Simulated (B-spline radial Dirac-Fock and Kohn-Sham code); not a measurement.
**X-ray scattering factor of No⁹³⁺**

System: the No⁹³⁺ ion in the configuration 1s2 2s2 2p5.

The run's input, task.json:

```json
{"items": [{
  "Z": 102,
  "q": 93,
  "cfg": [[1, 0, 2], [2, 0, 2], [2, 1, 5]],
  "A": 259,
  "rrms": 5.8989,
  "do": ["scatter"],
  "s": [0.0, 0.08, 0.09, 0.11, 0.14, 0.17, 0.21, 0.26, 0.32, 0.39, 0.49, 0.6, 0.73, 0.9, 1.11, 1.36, 1.68, 2.06, 2.54, 3.12, 3.84, 4.72, 5.8],
  "pz": [0, 0.1, 0.2, 0.3, 0.4, 0.5, 0.6, 0.8, 1.0, 1.2, 1.4, 1.6, 1.8, 2.0, 2.5, 3.0, 4.0, 5.0, 7.0, 10.0, 15.0, 20.0, 30.0, 40.0, 60.0, 100.0],
  "hv_scatter": [1000, 2000, 5000, 17479.3, 20000, 30000, 50000, 1000000]
}]}
```

Run with: `python xray_run.py task.json out`

Method: relativistic Hartree-Fock (Dirac-Fock) wave functions, averaged over the configuration. Computed with a radial B-spline solver. f₀ is the Fourier transform of the spherical electron density, S the Waller-Hartree incoherent function, and s = sin θ/λ. The electron scattering factor follows from the Mott-Bethe formula f_e = 0.023934 Å⁻¹·(Z − f₀)/s².

```
s (Å⁻¹)     f₀      S  f_e (Å)
      0  9.000  0.000        –
   0.08  8.999  0.001  347.794
   0.09  8.999  0.001  274.801
   0.11  8.998  0.002  183.959
   0.14  8.997  0.003  113.568
   0.17  8.996  0.005   77.023
   0.21  8.994  0.007   50.476
   0.26  8.991  0.011   32.930
   0.32  8.986  0.017   21.740
   0.39  8.980  0.026   14.637
   0.49  8.968  0.040    9.274
    0.6  8.952  0.060    6.186
   0.73  8.929  0.089    4.180
    0.9  8.892  0.135    2.751
   1.11  8.836  0.203    1.810
   1.36  8.756  0.303    1.207
   1.68  8.631  0.455    0.792
   2.06  8.454  0.670    0.528
   2.54  8.189  0.986    0.348
   3.12  7.817  1.420    0.232
   3.84  7.297  2.009    0.154
   4.72  6.610  2.758    0.102
    5.8  5.751  3.650    0.068
```

f₀ starts at the number of electrons, 9. The sum of ⟨r²⟩ over the electrons is 0.01829 bohr². For an ion f_e diverges as s goes to zero, because of the net charge.
